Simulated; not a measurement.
C₂H₃S (SMILES [CH]1CS1), doublet, geometry from GFN2-xTB. Base run: CCSD(T)/6-31G.

Here is a job for the program.
Input:
```yaml
crystal:
  periodic: [false, false, false]
  atoms:
    - {symbol: C, position_ang: [0.05294100, -0.72357840, -0.77568242]}
    - {symbol: S, position_ang: [-0.04899591, -0.07457410, 0.80861060]}
    - {symbol: C, position_ang: [-0.03531601, 0.72953333, -0.83481913]}
    - {symbol: H, position_ang: [0.83595114, -1.37166937, -1.11628781]}
    - {symbol: H, position_ang: [0.82720979, 1.35163118, -1.06004096]}
    - {symbol: H, position_ang: [-0.98497645, 1.17749431, -1.09843144]}
basis:
  gaussian:
    orbitals: 6-31G
magnetization: {spin_polarized: true, initial_magnetization: 1}
correlation: {method: ccsd_t}
```

The base run was repeated with changes; each row names its change, and settings that it needs were set with it.

```csv
change,ΔE vs base (kcal/mol),MP2 correlation (Eh),CC correlation without the perturbative part (Eh),basis functions
base,0.000,-0.21449,-0.24407,37
electrons = outside_noble_gas,0.000,-0.21449,-0.24407,37
"fitting = cc-pVTZ-JKFIT (mean field), cc-pVTZ-RIFIT (correlation)",0.017,-0.21448,-0.24406,37
method = ccsd,4.15,-0.21449,-0.24407,37
reference functional = pbe0,1.16,-,-0.25176,37
accuracy = high,-0.006,-0.21450,-0.24407,37
method = rpa,3.63,-,-,37
diis_vectors = 4,0.000,-0.21449,-0.24406,37
electrons = all,-3.34,-0.22021,-0.24922,37
diis_vectors = 2,0.000,-0.21449,-0.24406,37
```
